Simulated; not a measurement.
`[SiH3]CCCCl`. The species carries charge 0 and has multiplicity 1.

```json
{"atom": "Si1", "x (Å)": "-1.7012", "y (Å)": "-1.3131", "z (Å)": "0.3773"}
{"atom": "C2", "x (Å)": "-0.2592", "y (Å)": "-0.1437", "z (Å)": "0.6474"}
{"atom": "C3", "x (Å)": "0.4839", "y (Å)": "0.2138", "z (Å)": "-0.6330"}
{"atom": "C4", "x (Å)": "1.6478", "y (Å)": "1.1585", "z (Å)": "-0.4280"}
{"atom": "Cl5", "x (Å)": "1.1174", "y (Å)": "2.7604", "z (Å)": "0.1622"}
{"atom": "H6", "x (Å)": "-1.2271", "y (Å)": "-2.5899", "z (Å)": "-0.2257"}
{"atom": "H7", "x (Å)": "-2.3766", "y (Å)": "-1.6197", "z (Å)": "1.6663"}
{"atom": "H8", "x (Å)": "-2.6930", "y (Å)": "-0.7041", "z (Å)": "-0.5508"}
{"atom": "H9", "x (Å)": "-0.6385", "y (Å)": "0.7665", "z (Å)": "1.1232"}
{"atom": "H10", "x (Å)": "0.4283", "y (Å)": "-0.6029", "z (Å)": "1.3675"}
{"atom": "H11", "x (Å)": "-0.2027", "y (Å)": "0.6536", "z (Å)": "-1.3633"}
{"atom": "H12", "x (Å)": "0.8901", "y (Å)": "-0.6934", "z (Å)": "-1.0975"}
{"atom": "H13", "x (Å)": "2.3483", "y (Å)": "0.7743", "z (Å)": "0.3143"}
{"atom": "H14", "x (Å)": "2.1823", "y (Å)": "1.3395", "z (Å)": "-1.3599"}
```

List the harmonic frequencies (cm⁻¹, unscaled) at PBE0-D4/def2-TZVP. (Estimate.)

The program gave: 62, 109, 153, 181, 257, 422, 515, 596, 681, 745, 771, 873, 928, 941, 947, 950, 1025, 1079, 1140, 1181, 1253, 1294, 1339, 1379, 1447, 1468, 1476, 2212, 2217, 2225, 3032, 3043, 3075, 3091, 3100, 3150.

Is this a minimum?

Yes, all 36 modes are real.

Give the ideal-gas thermochemistry at 298.15 K and 1 bar (rigid rotor, harmonic oscillator; point group C1, symmetry number 1).

Zero-point energy 289.2 kJ/mol; H(298) − E = 311.2 kJ/mol; entropy 360.1 J/(mol·K), of which translation 167.3, rotation 116.9, vibration 75.9; G(298) − E = 203.9 kJ/mol. Modes under 100 cm⁻¹ are hindered rotations or soft bends, so the harmonic entropy is rough.

And at 400, 500, 600, 800 and 1000 K?


| T (K) | H − E (kJ/mol) | S (J/mol/K) | G − E (kJ/mol) |
| --- | --- | --- | --- |
| 400 | 324.6 | 398.4 | 165.2 |
| 500 | 340.5 | 433.8 | 123.6 |
| 600 | 358.8 | 467.1 | 78.5 |
| 800 | 400.9 | 527.4 | -21.1 |
| 1000 | 448.6 | 580.5 | -132.0 |

Wall-clock times of runs on this molecule (14 atoms): PBE0-D4/def2-TZVP relaxation, 26 s; PBE0-D4/def2-TZVP vibrational analysis, 3.8 min. They ran on 4 threads of Intel Xeon at 2.6 GHz. The hosts were shared with other jobs. The program was a development build.
